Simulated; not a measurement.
No3.5+, 98.5 electrons, occupied as [Xe] 4f14 5d10 5f14 6p6 6s(up 0.5, down 0) (fractional occupations, a model configuration). Calculated with a radial shooting solver on a logarithmic mesh with Libxc functionals: scalar-relativistic Kohn-Sham, PBE, spin-polarised, spherical densities, point nucleus.

Unscreened Slater integrals over Kohn-Sham orbitals (eV). They are taken over the spin-up orbitals.

integral    value
F0(5f,5f)  24.689
F2(5f,5f)  12.270
F4(5f,5f)  8.0246
F6(5f,5f)  5.8984
F0(5f,6p)  18.848
F2(5f,6p)  8.0764
G2(5f,6p)  4.9567
G4(5f,6p)  3.7107
F0(5f,6s)  22.050
G3(5f,6s)  6.6560
F0(5f,5d)  28.355
F2(5f,5d)  13.728
F4(5f,5d)  8.9463
G1(5f,5d)  16.601
G3(5f,5d)  10.297
G5(5f,5d)  7.3659
F0(6p,6p)  16.456
F2(6p,6p)  9.0381
F0(6p,6s)  18.080
G1(6p,6s)  10.946
F0(6p,5d)  20.112
F2(6p,5d)  6.5666
G1(6p,5d)  1.8275
G3(6p,5d)  1.7629
F0(6s,6s)  20.596
F0(6s,5d)  24.228
G2(6s,5d)  4.2176
F0(5d,5d)  34.136
F2(5d,5d)  18.027
F4(5d,5d)  12.309

Run time: the calculation behind this took 0.38 s on one thread (processor not recorded).
